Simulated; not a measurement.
Consider the formal exchange of groups at a C–C bond: `C=CCCl` + `[CH3][AlH][Cl]` → `C=C[CH2][AlH][Cl]` + `CCl`.

Program: an electronic-structure code. Geometries: PBE0-D4/def2-TZVP. ΔE: electronic, gas phase. CBS: MP2 limit from def2 TZ/QZ plus the TZ coupled-cluster correction, frozen cores. This one scheme is used for every species. DFT in def2-TZVPP. One conformer a species, not always the lowest.

Task: Is it downhill or uphill in electronic energy at CCSD(T)/CBS, and by how much? (An estimate is asked.)

Result: Computed: Uphill: ΔE = +0.06 eV.

Task: What do these levels give: r2SCAN-D4, PBE0-D4, PBE-QIDH, BHLYP, HF/def2-SVP, CCSD/def2-SVP? (An estimate is asked.)

Result: Computed: r2SCAN-D4 -0.06, PBE0-D4 -0.04, PBE-QIDH -0.02, BHLYP 0.14, HF/def2-SVP 0.25, CCSD/def2-SVP 0.15 eV.

Largest T1 diagnostic among the species: 0.011.

Leaving LDA and LC-ωPBE aside and taking each functional with its dispersion term where it has one, the values, not all of them listed here, spread over 0.16 eV, from r2SCAN-D4 to CAM-B3LYP-D4. LDA lies −0.12 eV from PBE without D4. In def2-TZVPP, CCSD(T) changes the Hartree–Fock value by −0.17 eV (the triples alone add −0.04 eV) and MP2 changes it by −0.23 eV.

Wall-clock times of runs on species here (5 to 11 atoms): CCSD(T)/def2-SVP single point (4 runs), 0.45 to 3.7 s each; PBE0-D4/def2-TZVP vibrational analysis (4 runs), 16 s to 2.5 min each. They ran on 2 to 4 threads of AMD EPYC 7B13 or Arm Neoverse V1 (where recorded). Some hosts were shared, and the program was a development build.
